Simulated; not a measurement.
Relaxation of [H2Sb]+ (intended: bonds Sb1–H2, Sb1–H3; bond Sb1-H2 stretched by 0.9 A). Method: frozen-core CCSD(T)/def2-TZVP with def2 ECPs, restricted as run.

Input:
```yaml
crystal:
  periodic: [false, false, false]
  atoms:
    - { symbol: Sb, position_ang: [0.2324, 1.0134, 0.0403] }
    - { symbol: H, position_ang: [-1.6501, -0.7952, -0.0177] }
    - { symbol: H, position_ang: [1.4177, -0.2182, -0.0227] }
basis:
  gaussian: { orbitals: def2-TZVP }
correlation:
  method: ccsd_t
scf:
  omitted_lower_state_checks: [cluster_reference, increment]
total_charge: 1
magnetization:
  spin_polarized: false
relax:
  f_tol: 0.004
  max_steps: 150
  escape_saddle: false
```

Output:

```
[...]
cycle   8  -8.81528412 eV  change   -1.1e-5 eV  update   1.4e-5  0.05 s
cycle   9  -8.81528013 eV  change    4.0e-6 eV  update   4.8e-6  0.04 s
cycle  10  -8.81528106 eV  change   -9.3e-7 eV  update   1.8e-6  0.05 s
perturbative tasks: 0 of 840
perturbative tasks: 42 of 840
perturbative tasks: 84 of 840
perturbative tasks: 126 of 840
perturbative tasks: 168 of 840
perturbative tasks: 210 of 840
perturbative tasks: 252 of 840
perturbative tasks: 294 of 840
perturbative tasks: 336 of 840
perturbative tasks: 378 of 840
perturbative tasks: 420 of 840
perturbative tasks: 462 of 840
perturbative tasks: 504 of 840
perturbative tasks: 546 of 840
perturbative tasks: 588 of 840
perturbative tasks: 630 of 840
perturbative tasks: 672 of 840
perturbative tasks: 714 of 840
perturbative tasks: 756 of 840
perturbative tasks: 798 of 840
perturbative correction -0.19913151 eV, -0.0073179481 hartree
the calculation of the forces begins
relax step   5: F+E_penalty+E_count = -6542.49826136 eV  Δ(F+E_penalty+E_count) = -1.367e-1 eV  max|allowed force component| = 8.837e-2 eV/Å  Δτ_max = 0.0818 Å  (32 SCF iters, accepted)
these checks for a lower state are left out or cut short: starts, cluster_reference, orbital_swaps, neighbouring_geometries, increment
integrals: 0.03 GiB planned
622 factors; integrals over basis functions are off by at most 4.4e-4 eV
mean field: 0.10 GiB planned
mean field -6533.48257159 eV, -240.1010559522 hartree, gradient 6.7e-7 eV, S^2 0.000000; 0 other end points of the search recorded, 0 dependent functions left out; unrestricted orbitals would lower it
4 core orbitals not correlated
reference -6533.48257159 eV, -240.1010559522 hartree; 8, 8 occupied and 50, 50 virtual orbitals, 622 factors
densities: 0.16 GiB planned
second order -8.58402776 eV of doubles, -0.00000000 eV of singles
coupled cluster: 0.13 GiB planned
cycle   1  -8.52718663 eV  change    5.7e-2 eV  update   7.0e-2  0.06 s
cycle   2  -8.79809661 eV  change   -2.7e-1 eV  update   2.4e-2  0.06 s
cycle   3  -8.81929017 eV  change   -2.1e-2 eV  update   9.7e-3  0.06 s
cycle   4  -8.81648485 eV  change    2.8e-3 eV  update   2.6e-3  0.06 s
cycle   5  -8.81712492 eV  change   -6.4e-4 eV  update   7.1e-4  0.05 s
cycle   6  -8.81689175 eV  change    2.3e-4 eV  update   2.2e-4  0.06 s
cycle   7  -8.81690153 eV  change   -9.8e-6 eV  update   5.7e-5  0.06 s
cycle   8  -8.81691196 eV  change   -1.0e-5 eV  update   1.4e-5  0.05 s
cycle   9  -8.81690817 eV  change    3.8e-6 eV  update   4.7e-6  0.06 s
cycle  10  -8.81690925 eV  change   -1.1e-6 eV  update   1.7e-6  0.06 s
perturbative tasks: 0 of 840
perturbative tasks: 42 of 840
perturbative tasks: 84 of 840
perturbative tasks: 126 of 840
perturbative tasks: 168 of 840
perturbative tasks: 210 of 840
perturbative tasks: 252 of 840
perturbative tasks: 294 of 840
perturbative tasks: 336 of 840
perturbative tasks: 378 of 840
perturbative tasks: 420 of 840
perturbative tasks: 462 of 840
perturbative tasks: 504 of 840
perturbative tasks: 546 of 840
perturbative tasks: 588 of 840
perturbative tasks: 630 of 840
perturbative tasks: 672 of 840
perturbative tasks: 714 of 840
perturbative tasks: 756 of 840
perturbative tasks: 798 of 840
perturbative correction -0.19919191 eV, -0.0073201675 hartree
the calculation of the forces begins
mean field evaluation 64: about -6533.4831 eV, gradient 4.4e-2 eV
relax step   6: F+E_penalty+E_count = -6542.49867274 eV  Δ(F+E_penalty+E_count) = -4.114e-4 eV  max|allowed force component| = 1.223e-2 eV/Å  Δτ_max = 0.0101 Å  (34 SCF iters, accepted)
these checks for a lower state are left out or cut short: starts, cluster_reference, orbital_swaps, neighbouring_geometries, increment
integrals: 0.03 GiB planned
622 factors; integrals over basis functions are off by at most 4.4e-4 eV
mean field: 0.10 GiB planned
mean field -6533.48310664 eV, -240.1010756149 hartree, gradient 1.9e-6 eV, S^2 0.000000; 0 other end points of the search recorded, 0 dependent functions left out; unrestricted orbitals would lower it
4 core orbitals not correlated
reference -6533.48310664 eV, -240.1010756149 hartree; 8, 8 occupied and 50, 50 virtual orbitals, 622 factors
densities: 0.16 GiB planned
second order -8.58341262 eV of doubles, -0.00000000 eV of singles
coupled cluster: 0.13 GiB planned
cycle   1  -8.52669924 eV  change    5.7e-2 eV  update   7.0e-2  0.05 s
cycle   2  -8.79761211 eV  change   -2.7e-1 eV  update   2.4e-2  0.04 s
cycle   3  -8.81880309 eV  change   -2.1e-2 eV  update   9.7e-3  0.04 s
cycle   4  -8.81600666 eV  change    2.8e-3 eV  update   2.6e-3  0.04 s
cycle   5  -8.81664739 eV  change   -6.4e-4 eV  update   7.1e-4  0.04 s
cycle   6  -8.81641440 eV  change    2.3e-4 eV  update   2.2e-4  0.04 s
cycle   7  -8.81642455 eV  change   -1.0e-5 eV  update   5.7e-5  0.04 s
cycle   8  -8.81643513 eV  change   -1.1e-5 eV  update   1.4e-5  0.04 s
cycle   9  -8.81643122 eV  change    3.9e-6 eV  update   4.7e-6  0.04 s
cycle  10  -8.81643234 eV  change   -1.1e-6 eV  update   1.7e-6  0.04 s
perturbative tasks: 0 of 840
perturbative tasks: 42 of 840
perturbative tasks: 84 of 840
perturbative tasks: 126 of 840
perturbative tasks: 168 of 840
perturbative tasks: 210 of 840
perturbative tasks: 252 of 840
perturbative tasks: 294 of 840
perturbative tasks: 336 of 840
perturbative tasks: 378 of 840
perturbative tasks: 420 of 840
perturbative tasks: 462 of 840
perturbative tasks: 504 of 840
perturbative tasks: 546 of 840
perturbative tasks: 588 of 840
perturbative tasks: 630 of 840
perturbative tasks: 672 of 840
perturbative tasks: 714 of 840
perturbative tasks: 756 of 840
perturbative tasks: 798 of 840
perturbative correction -0.19916357 eV, -0.0073191263 hartree
the calculation of the forces begins
relax step   7: F+E_penalty+E_count = -6542.49870255 eV  Δ(F+E_penalty+E_count) = -2.980e-5 eV  max|allowed force component| = 3.899e-4 eV/Å  Δτ_max = 0.0024 Å  (28 SCF iters, accepted)
these checks for a lower state are left out or cut short: cluster_reference, increment
integrals: 0.03 GiB planned
622 factors; integrals over basis functions are off by at most 4.4e-4 eV
mean field: 0.10 GiB planned
mean field -6533.48310664 eV, -240.1010756149 hartree, gradient 1.9e-6 eV, S^2 0.000000; 1 other end points of the search recorded, 0 dependent functions left out; unrestricted orbitals would lower it
4 core orbitals not correlated
reference -6533.48310664 eV, -240.1010756149 hartree; 8, 8 occupied and 50, 50 virtual orbitals, 622 factors
densities: 0.16 GiB planned
second order -8.58341262 eV of doubles, -0.00000000 eV of singles
coupled cluster: 0.13 GiB planned
cycle   1  -8.52669924 eV  change    5.7e-2 eV  update   7.0e-2  0.04 s
cycle   2  -8.79761211 eV  change   -2.7e-1 eV  update   2.4e-2  0.04 s
cycle   3  -8.81880309 eV  change   -2.1e-2 eV  update   9.7e-3  0.04 s
cycle   4  -8.81600666 eV  change    2.8e-3 eV  update   2.6e-3  0.04 s
cycle   5  -8.81664739 eV  change   -6.4e-4 eV  update   7.1e-4  0.04 s
cycle   6  -8.81641440 eV  change    2.3e-4 eV  update   2.2e-4  0.04 s
cycle   7  -8.81642455 eV  change   -1.0e-5 eV  update   5.7e-5  0.04 s
cycle   8  -8.81643513 eV  change   -1.1e-5 eV  update   1.4e-5  0.04 s
cycle   9  -8.81643123 eV  change    3.9e-6 eV  update   4.7e-6  0.04 s
cycle  10  -8.81643234 eV  change   -1.1e-6 eV  update   1.7e-6  0.04 s
perturbative tasks: 0 of 840
perturbative tasks: 42 of 840
perturbative tasks: 84 of 840
perturbative tasks: 126 of 840
perturbative tasks: 168 of 840
perturbative tasks: 210 of 840
perturbative tasks: 252 of 840
perturbative tasks: 294 of 840
perturbative tasks: 336 of 840
perturbative tasks: 378 of 840
perturbative tasks: 420 of 840
perturbative tasks: 462 of 840
perturbative tasks: 504 of 840
perturbative tasks: 546 of 840
perturbative tasks: 588 of 840
perturbative tasks: 630 of 840
perturbative tasks: 672 of 840
perturbative tasks: 714 of 840
perturbative tasks: 756 of 840
perturbative tasks: 798 of 840
perturbative correction -0.19916357 eV, -0.0073191262 hartree
the calculation of the forces begins
Total energy: -6542.49870255 eV, -240.4323926538 hartree
Atom 0 at    -0.080022     0.792025     0.033982 Å, force    -0.000227    -0.000073    -0.000001 eV/Å
Atom 1 at    -1.163998    -0.517948    -0.010690 Å, force    -0.000163     0.000125     0.000007 eV/Å
Atom 2 at     1.244021    -0.274076    -0.023391 Å, force     0.000390    -0.000052    -0.000006 eV/Å
Dipole moment:     0.009505    -0.094042    -0.004039 e Å
Checks for a lower state left out: cluster_reference, increment
```

Vibrations at the relaxed geometry, end of the output:

```
perturbative tasks: 126 of 840
perturbative tasks: 168 of 840
perturbative tasks: 210 of 840
perturbative tasks: 252 of 840
perturbative tasks: 294 of 840
perturbative tasks: 336 of 840
perturbative tasks: 378 of 840
perturbative tasks: 420 of 840
perturbative tasks: 462 of 840
perturbative tasks: 504 of 840
perturbative tasks: 546 of 840
perturbative tasks: 588 of 840
perturbative tasks: 630 of 840
perturbative tasks: 672 of 840
perturbative tasks: 714 of 840
perturbative tasks: 756 of 840
perturbative tasks: 798 of 840
perturbative correction -0.19910430 eV, -0.0073169481 hartree
the calculation of the forces begins
Total energy: -6542.49870018 eV, -240.4323925669 hartree
Atom 0 at    -0.080022     0.792025     0.033982 Å, force    -0.000228    -0.000072    -0.000001 eV/Å
Atom 1 at    -1.163998    -0.517948    -0.010691 Å, force    -0.000162     0.000124     0.000007 eV/Å
Atom 2 at     1.244021    -0.274076    -0.023391 Å, force     0.000389    -0.000052    -0.000006 eV/Å
Dipole moment:     0.009505    -0.094042    -0.004039 e Å
Vibrations: 859.93 2015.02 2024.50 cm⁻¹, zero-point energy 0.303727 eV
Checks for a lower state left out: cluster_reference, increment
```

Outcome: the intended bonds are there; minimum. The log notes that the restricted HF determinant, a minimum among restricted ones, is lowered by spin polarisation, as is common in HF with low-lying triplets, stretched bonds or diradicals. Frozen orbitals beyond the core potentials: 4. Bonds are judged by distance (1.2 times the sum of covalent radii, 1.32 for bridging hydrogen, 1.5 where pieces are held stiffly; atoms across a flat four-ring of two O, N, S or halogen bridges, and doubly bridged s-block atoms, are not joined).
